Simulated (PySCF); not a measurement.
Job file and geometry (Å, from GFN2-xTB) of an NMR shielding run on `O=C[C@@H]1C[C@@H]([BH2-][PH3+])O1`, C4H10BO2P, PySCF, GIAO PBE0/pcSseg-1 NMR shielding, non-relativistic, gas phase; density fitting, a coarse starting grid and PySCF grid level 2 are the driver's defaults:

```
$ OMP_NUM_THREADS=1 python probes_run.py task.json out

{"job": {"kind": "nmr", "xc": "PBE0", "basis": "pcSseg-1"}, "charge": 0, "multiplicity": 1}
O      3.917639     0.250236     0.694097
C      3.111547    -0.215391    -0.063334
C      1.816918     0.440079    -0.453260
C      0.701434     0.270345     0.595225
C     -0.036373    -0.495498    -0.519480
B     -1.448898     0.132000    -1.056411
P     -2.705873    -0.075709     0.380945
O      1.082587    -0.284417    -1.426350
H      3.246181    -1.213381    -0.523736
H      2.002899     1.478760    -0.754990
H      0.988792    -0.310675     1.470411
H      0.236002     1.203033     0.908538
H     -0.102470    -1.571859    -0.299536
H     -1.918363    -0.476090    -1.965133
H     -1.396456     1.305893    -1.249533
H     -3.989411     0.402001     0.198107
H     -3.043840    -1.336328     0.843126
H     -2.471075     0.503318     1.616378
```

Task: What does the program print?

Result: 
```
coarse grid: 15432 points
cycle   1  E = -674.1817193716  dE =  1.200e+00  |g| = 9.569e-01  |ddm| = 3.743e+00
cycle   2  E = -673.7426700987  dE =  4.390e-01  |g| = 1.800e+00  |ddm| = 2.673e+00
cycle   3  E = -674.3676326952  dE = -6.250e-01  |g| = 2.000e-01  |ddm| = 1.804e+00
cycle   4  E = -674.3757690897  dE = -8.136e-03  |g| = 9.975e-02  |ddm| = 3.212e-01
cycle   5  E = -674.3775452887  dE = -1.776e-03  |g| = 2.961e-02  |ddm| = 1.041e-01
cycle   6  E = -674.3777209554  dE = -1.757e-04  |g| = 6.849e-03  |ddm| = 3.083e-02
cycle   7  E = -674.3777299743  dE = -9.019e-06  |g| = 1.937e-03  |ddm| = 6.699e-03
final grid: 144104 points
cycle   8  E = -674.4472796788  dE = -1.652e-05  |g| = 1.708e-02  |ddm| = 3.519e-02
cycle   9  E = -674.4471590083  dE =  1.207e-04  |g| = 3.062e-02  |ddm| = 3.338e-02
cycle  10  E = -674.4473351581  dE = -1.761e-04  |g| = 3.089e-03  |ddm| = 2.186e-02
cycle  11  E = -674.4473370568  dE = -1.899e-06  |g| = 4.172e-04  |ddm| = 2.359e-03
cycle  12  E = -674.4473370834  dE = -2.667e-08  |g| = 1.865e-04  |ddm| = 5.543e-04
cycle  13  E = -674.4473370906  dE = -7.188e-09  |g| = 4.360e-05  |ddm| = 2.629e-04
cycle  14  E = -674.4473370910  dE = -4.154e-10  |g| = 1.157e-05  |ddm| = 5.514e-05
converged SCF energy = -674.4473370910

GIAO shielding tensors (ppm)
atom      isotropic    diamagn.    paramagn.     s11        s22        s33       span
  0 O     -356.738     394.465    -751.203  -1024.359   -425.283    379.427   1403.786
  1 C      -32.103     249.755    -281.857   -118.233    -52.096     74.020    192.254
  2 C      104.580     251.441    -146.861     89.024     92.462    132.254     43.230
  3 C      152.251     249.417     -97.166    133.101    139.558    184.095     50.994
  4 C      107.852     246.616    -138.764     68.474     90.916    164.166     95.692
  5 B      141.605     187.778     -46.172    132.534    137.792    154.490     21.957
  6 P      497.134     967.325    -470.191    466.590    477.218    547.593     81.004
  7 O      285.641     398.142    -112.500    234.224    290.136    332.565     98.342
  8 H       20.857      27.502      -6.644     17.654     20.760     24.158      6.504
  9 H       26.830      30.352      -3.521     23.690     25.294     31.507      7.817
 10 H       29.294      32.575      -3.281     26.669     28.291     32.921      6.251
 11 H       29.285      32.799      -3.513     26.492     29.378     31.987      5.495
 12 H       26.794      32.354      -5.560     23.861     27.169     29.351      5.490
 13 H       29.925      29.101       0.824     26.342     29.353     34.078      7.736
 14 H       30.048      29.443       0.605     27.083     29.718     33.343      6.260
 15 H       28.040      27.625       0.415     23.914     24.202     36.005     12.092
 16 H       28.285      29.259      -0.974     24.096     24.770     35.990     11.894
 17 H       28.235      30.254      -2.019     24.054     25.693     34.957     10.903
```

Size and cost of the density-fitted run: 193 basis functions, 70 s wall time on 1 thread of an Arm Neoverse N1, shared host; peak memory 0.85 GiB.
